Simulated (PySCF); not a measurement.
Compound: C₃H₄FN₂S (doublet state).
Cartesian coordinates in Å at the GFN2-xTB level; atoms count from 1:
```
atom  x, y, z in Å
F1    -1.5467   -0.5890   -1.6043
C2    -1.2977   -0.6395   -0.2411
C3     0.0027   -0.0044    0.0789
C4     1.1354   -0.5557    0.6199
N5     2.1828    0.2537    0.7544
S6     1.8177    1.7510    0.2240
N7     0.1858    1.3605   -0.1499
H8    -1.2926   -1.6946    0.0428
H9    -2.1382   -0.1176    0.2330
H10    1.2395   -1.5781    0.9354
H11   -0.2832    1.8163   -0.9188
```

The hyperfine couplings belong to this conformer and change with its torsions.

Identity: `FC[C]1C=NSN1` [radical].

Computed, not measured: UKS B3LYP, pcH-1 on C F H N S, non-relativistic, mean-field spin-orbit, GIAO (PySCF 2.14.0). The structure is a single GFN2-xTB conformer in the gas phase; no vibrational or solvent corrections. The geometry wasn't refined by DFT: couplings that depend on bond lengths, twists or pyramidal angles can differ widely from those at the functional's own minimum. The SCF solution wasn't tested for stability.

(1) Break the g tensor into its mass correction, gauge correction and orbital-Zeeman/spin–orbit terms.

(2) What are the electron Larmor frequencies g μB B/h along the three axes at 1200 mT?

(3) How much does each term add to the isotropic shift?

(4) What effective moment and Curie constant follow for a powder?

(5) In a frozen sample, at which fields do the three g values resonate at 9.5, 34, 94 and 263 GHz (hyperfine left aside), and which band first spreads them over more than twice a line width of 0.5 mT?

## Answers

(1) 
```tsv
Δg (ppt)	1	2	3
relativistic mass correction	-0.24	-0.24	-0.24
gauge correction	0.05	0.00	0.05
orbital Zeeman/spin–orbit	-1.46	0.40	5.96
total	-1.66	0.15	5.77
```

So g = 2.00066, 2.00247, 2.00809 and g_iso = 2.00374; the tensor is rhombic: the two nearest values differ by 24 % of g3 − g1. Axes: g3 points within 11° of the C3–C4 bond.

(2) 33.6021, 33.6325, 33.7268 GHz for g1, g2 and g3, a range of 124.7 MHz.

(3) The orbital-Zeeman/spin–orbit term 1.63, the mass correction -0.24 and the gauge correction 0.03 ppt, for a total of 1.42 ppt. The orbital-Zeeman/spin–orbit term is the largest in size. The mass correction is the same along every axis, so the anisotropy comes from the other two: their spans along these axes are 0.05 (gauge) and 7.42 ppt (orbital Zeeman/spin–orbit).

(4) With the mean of g² = 4.0150 and S(S+1) = 0.75: μ_eff = √(⟨g²⟩S(S+1)) = 1.735 μB and χT = 0.12505·⟨g²⟩·S(S+1) = 0.377 cm³ K/mol (cgs; spin-Hamiltonian part alone).

(5) 
| band | GHz | B(g3) mT | B(g2) mT | B(g1) mT | spread mT |
| --- | --- | --- | --- | --- | --- |
| X | 9.5 | 338.01 | 338.96 | 339.26 | 1.25 |
| Q | 34.0 | 1209.72 | 1213.11 | 1214.21 | 4.49 |
| W | 94.0 | 3344.52 | 3353.90 | 3356.93 | 12.41 |
| J | 263.0 | 9357.54 | 9383.77 | 9392.27 | 34.72 |

The spread grows in proportion to the frequency. X band is the first where it exceeds 1.0 mT.

The largest Mulliken spin populations are on N5 (+0.36), C3 (+0.31), S6 (+0.23) and N7 (+0.20). Four atoms exceed +0.15. The positive populations add up to 1.13 and the negative ones to -0.13, together 2S = 1.

The HOMO–LUMO gaps are 3.77 eV among the α and 5.39 eV among the β orbitals.

The PySCF run behind this (11 atoms in its input) took 57 s on one thread of Arm Neoverse V2, with a peak memory of 0.87 GiB. The host was shared with other jobs, which can slow a run.
